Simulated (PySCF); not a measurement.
C₄H₁₀Mg (SMILES C[C](C)(C)[MgH]), singlet, geometry from GFN2-xTB (such geometries of metal compounds can be far from the true shape), atoms displaced at random by about 0.08 Å a coordinate.

Input for PySCF:
```python
from pyscf import gto, scf, dft

mol = gto.M(
    atom='''
Mg   -1.340795    0.839135   -0.611790
H    -3.110703    0.883975   -0.063251
C     0.438787    0.032726    0.038309
C    -0.075188   -1.752078    0.075448
C     1.609283   -0.117788   -0.726499
C     0.540432    0.473527    1.673047
H     0.557268   -2.032392    0.766462
H    -0.330594   -2.100718   -0.899731
H    -1.269981   -1.611585    0.678044
H     1.618208   -0.479222   -1.839941
H     2.074936    1.052924   -0.864512
H     2.363037   -0.540540   -0.255386
H     0.845851    1.546994    1.449723
H    -0.341430    0.507212    2.029520
H     1.157615   -0.255876    1.939415
''',
    basis='sto-3g',
    charge=0,
    spin=0,
    verbose=3,
)

mf = dft.RKS(mol)
mf.xc = 'b3lyp'
mf.kernel()
g = mf.nuc_grad_method()
grad = g.kernel()
```

Problem. What is the computed HOMO-LUMO gap (B3LYP/STO-3G, gradient run with PySCF)?

Solution. 7.06 eV

Problem. Predict the nuclear repulsion energy from B3LYP/STO-3G, gradient.

Solution. 202.9662 Eh

Problem. Give the Mulliken (on the basis functions themselves) charges in atom order at the level B3LYP/STO-3G, gradient.

Solution. Mg1 0.77, H2 -0.35, C3 -0.19, C4 -0.25, C5 -0.22, C6 -0.30, H7 0.09, H8 0.07, H9 -0.01, H10 0.05, H11 0.00, H12 0.08, H13 0.06, H14 0.09, H15 0.10

Problem. What is the computed HOMO energy (B3LYP/STO-3G, gradient)?

Solution. -2.67 eV

Problem. Estimate the total energy that B3LYP/STO-3G, gradient returns for this input.

Solution. -353.8863 Eh
